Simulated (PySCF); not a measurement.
Species: C6H9NO2Si.
Structure used (GFN2-xTB), in Å, numbered top down from 1:
```xyz
19
C6H9NO2Si angstrom
C      3.0338    0.3732   -0.8351
N      1.9903    0.0192    0.0722
C      0.7904    0.0247   -0.2996
C     -0.3110   -0.2649    0.6389
Si    -1.0590    1.4480    1.1893
C     -1.3622   -1.1426   -0.0131
C     -1.0371   -2.4026   -0.1633
O     -0.6766   -3.4985   -0.2295
C     -2.5739   -0.5234   -0.4440
O     -2.8137    0.6498   -0.2314
H      3.7294   -0.4649   -0.8989
H      2.6740    0.6286   -1.8423
H      3.5757    1.2223   -0.4171
H      0.4837    0.2817   -1.3287
H      0.0999   -0.7474    1.5255
H     -2.1915    1.2459    2.0838
H     -1.1235    2.4257    0.1134
H      0.0551    1.8911    2.0541
H     -3.2935   -1.1565   -0.9817
```

Computed at PBE0/pcSseg-1 (PySCF, non-relativistic), with Q(14N) = 0.02044 b, Q(17O) = −0.0256 b: N2, 14N (I = 1): χzz = -5.271 MHz, η = 0.321; O8, 17O (I = 5/2): χzz = 4.954 MHz, η = 0.496; O10, 17O (I = 5/2): χzz = 9.584 MHz, η = 0.213.

Problem. Find the zero-field quadrupole resonance frequencies of 14N at N2.

Solution. From ν± = (3/4)|χ|(1 ± η/3) and ν0 = |χ|η/2: ν+ 4.377 MHz, ν− 3.530 MHz, ν0 0.847 MHz (imine nitrogen).

Problem. Find the zero-field quadrupole resonance frequencies of 17O at O8.

Solution. From the eigenvalues of H = χ/[4I(2I − 1)] × [3Iz² − I(I + 1) + η(Ix² − Iy²)], steps between neighbouring levels, labelled as for η = 0: ±1/2↔±3/2 0.920 MHz, ±3/2↔±5/2 1.423 MHz (oxygen bonded to C).

Problem. Where would the pure quadrupole (NQR) lines of 17O at O10 fall for the rigid, isolated species?

Solution. From the eigenvalues of H = χ/[4I(2I − 1)] × [3Iz² − I(I + 1) + η(Ix² − Iy²)], steps between neighbouring levels, labelled as for η = 0: ±1/2↔±3/2 1.507 MHz, ±3/2↔±5/2 2.849 MHz (aldehyde oxygen).

In a crystal, neighbours and librations shift these lines. GFN2-xTB bond lengths can be off by several hundredths of an ångström, more for odd bonds, and the gradients follow them. The basis is small and wasn't made for field gradients, so the couplings can be 20 % off.

One conformer stands for the species.

The PBE0/pcSseg-1 NMR shielding run behind this (19 atoms in its input) needed 89 s of wall time on one thread of Intel Xeon Platinum 8259CL, with a peak memory of 1.1 GiB. The host was shared, so the time is rough.
